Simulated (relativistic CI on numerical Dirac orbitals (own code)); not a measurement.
**Level scheme of Pa14+**

Method of calculation: Dirac-Coulomb-Breit CI, orbitals from a KLI potential per configuration, a model potential for QED, unscaled Slater integrals (own radial code, finite nucleus).

Configuration list (outside the closed core [Kr] 4d10 4f14): 5s²5p⁶5d⁹, 5s²5p⁶5d⁸5f, 5s²5p⁵5d¹⁰, 5s²5p⁶5d⁸6s, 5s²5p⁶5d⁸6p, 5s²5p⁶5d⁸5g, 5s5p⁶5d¹⁰, 5s²5p⁵5d⁹5f, 5s²5p⁶5d⁷5f6s, 5s²5p⁶5d⁷6s6p, 5s²5p⁶5d⁸6d, 5s²5p⁶5d⁸7s, 5s²5p⁵5d⁹5g, 5s²5p⁵5d⁹6s, 5s5p⁶5d⁹5f, 5s²5p⁶5d⁸7p, 5s²5p⁶5d⁸6f, 5s²5p⁶5d⁷5f5g, 5s²5p⁶5d⁸8p, 5s²5p⁶5d⁸7f, 5s²5p⁶5d⁸8f, 5s²5p⁵5d⁹6d, 5s²5p⁵5d⁹7s, 5s5p⁶5d⁹6p, 5s²5p⁶5d⁷6s², 5s²5p⁶5d⁶5f6s², 5s²5p⁶5d⁶6s²6p, 5s²5p⁶5d⁶5g6s². Double excitations out of closed p, d and f shells are left out; levels of such configurations are missing from the list, as are those of other unlisted configurations, and high levels can miss mixing partners.

The lowest level is 5s²5p⁶5d⁹ ²D5/2, with 100 % of that term; Hund's rules for 5s²5p⁶5d⁹ give ²D with J = 5/2, in agreement.

```
No.  Configuration  Term     J  E (cm⁻¹)    %  Next component (%)  Landé g
  1      5s²5p⁶5d⁹    ²D   5/2         0  100                        1.199
  2      5s²5p⁶5d⁹    ²D   3/2     65391  100                        0.798
  3      5d⁸(3F)6s    ⁴F   9/2    582724   91                9 ²G    1.313
  4      5d⁸(3F)6s    ²F   7/2    594317   55               34 ⁴F    1.146
  5      5d⁸(1D)6s    ²D   5/2    601432   46               44 ⁴P    1.355
  6      5d⁸(1D)6s    ²D   3/2    606131   52               25 ²P    0.948
  7      5d⁸(3P)6s    ⁴P   1/2    633829   52               37 ²S    2.205
  8      5d⁸(3F)6s    ⁴F   7/2    648527   65               33 ²F    1.199
  9      5d⁸(3F)6s    ⁴F   5/2    649166   74               19 ²F    1.032
 10      5d⁸(3P)6s    ⁴P   3/2    663466   64               24 ⁴F    1.339
 11      5d⁸(3P)6s    ⁴P   5/2    665194   42               39 ²F    1.234
 12      5d⁸(3P)6s    ²P   3/2    673512   56               26 ⁴P    1.275
 13      5d⁸(1G)6s    ²G   9/2    675898   91                9 ⁴F    1.129
 14      5d⁸(1G)6s    ²G   7/2    677875   87               12 ²F    0.920
 15      5d⁸(3P)6s    ²P   1/2    679211   73               25 ⁴P    1.199
 16      5d⁸(3F)6s    ⁴F   3/2    721925   45               41 ²D    0.698
 17      5d⁸(3F)6s    ²F   5/2    725793   39               35 ²D    1.061
 18      5d⁸(3F)6p   ⁴D°   7/2    763583   51              21 ²F°    1.297
 19      5d⁸(3F)6p   ²G°   9/2    768118   40              29 ⁴G°    1.161
 20      5d⁸(1S)6s    ²S   1/2    768318   61               22 ⁴P    1.931
 21      5d⁸(1D)6p   ²D°   3/2    775989   25              23 ²P°    1.305
 22      5d⁸(1D)6p   ²F°   5/2    780837   38              27 ²D°    1.084
 23     5s²5p⁵5d¹⁰   ²P°   3/2    791520   48  25 5s²5p⁶5d⁸5f ²P°    1.336
 24      5d⁸(3F)5f   ⁴F°   5/2    800163   31              30 ⁴D°    1.168
 25      5d⁸(3F)5f   ⁴F°   7/2    802795   52              23 ⁴D°    1.234
 26      5d⁸(1S)6p   ²P°   1/2    807668   47              28 ⁴D°    0.722
 27      5d⁸(3F)5f   ⁴D°   3/2    808344   29              18 ²D°    1.236
 28      5d⁸(3F)5f   ⁴F°   9/2    812004   60              24 ⁴G°    1.256
 29      5d⁸(1D)5f   ²F°   5/2    814451   38              20 ⁴P°    1.142
 30      5d⁸(3F)5f   ⁴I°  13/2    816699   41              30 ²I°    1.102
 31      5d⁸(3F)5f   ⁴I°  15/2    818021   88              12 ²K°    1.184
 32      5d⁸(1G)5f   ²P°   1/2    818077   40              25 ²S°    1.181
 33      5d⁸(3F)5f   ⁴H°  11/2    820633   43              33 ⁴G°    1.155
 34      5d⁸(3F)5f   ⁴D°   7/2    822745   44              22 ²F°    1.248
 35      5d⁸(3F)5f   ⁴H°  13/2    824815   62              34 ²I°    1.165
 36      5d⁸(3F)5f   ²G°   9/2    825837   43              22 ²H°    1.057
 37      5d⁸(3F)6p   ⁴G°   7/2    827402   52              17 ²G°    1.025
 38      5d⁸(3F)6p   ⁴F°   5/2    828340   35              33 ⁴D°    1.117
 39      5d⁸(1D)5f   ²D°   3/2    828730   40              15 ⁴F°    1.056
 40      5d⁸(3F)5f   ²H°  11/2    836541   42              34 ⁴G°    1.127
 41      5d⁸(1D)5f   ²H°   9/2    838580   24              24 ²G°    1.068
 42      5d⁸(1D)5f   ²G°   7/2    838587   43              25 ²F°    0.962
 43      5d⁸(3P)6p   ⁴D°   3/2    842042   29              20 ⁴P°    1.170
 44      5d⁸(3P)6p   ⁴P°   1/2    842225   50              15 ⁴D°    1.718
 45      5d⁸(3P)6p   ²D°   5/2    845265   19              18 ²F°    1.088
```

Energies count from the lowest computed level; ° marks odd parity. Percentages are summed over parent terms; the parents shown are those of the largest component, closed shells are left out there.

The mean weight of the leading LS term, summed over parents, in these 45 levels is 52 %, and that of the leading jj configuration (from the same eigenvectors) 85 %, so jj coupling describes them better and the LS labels are nominal.

At this charge energies of transitions that change n are usually good to better than 1 %, and those within a shell (Δn = 0) to a few per cent. Levels and lines within the n = 5 or 6 shells can be off by up to 10 % or somewhat more, and those that change n by about 2 %, since core polarisation is missing.

LS names give the leading component of a level, which can be under half, so a name can repeat, a term be missing and a line seem to break the LS rules.

Timing: the calculation behind this took 6.3 s (wall time) on one thread of AMD EPYC 9R45 (Zen 5). The host was shared with other jobs.
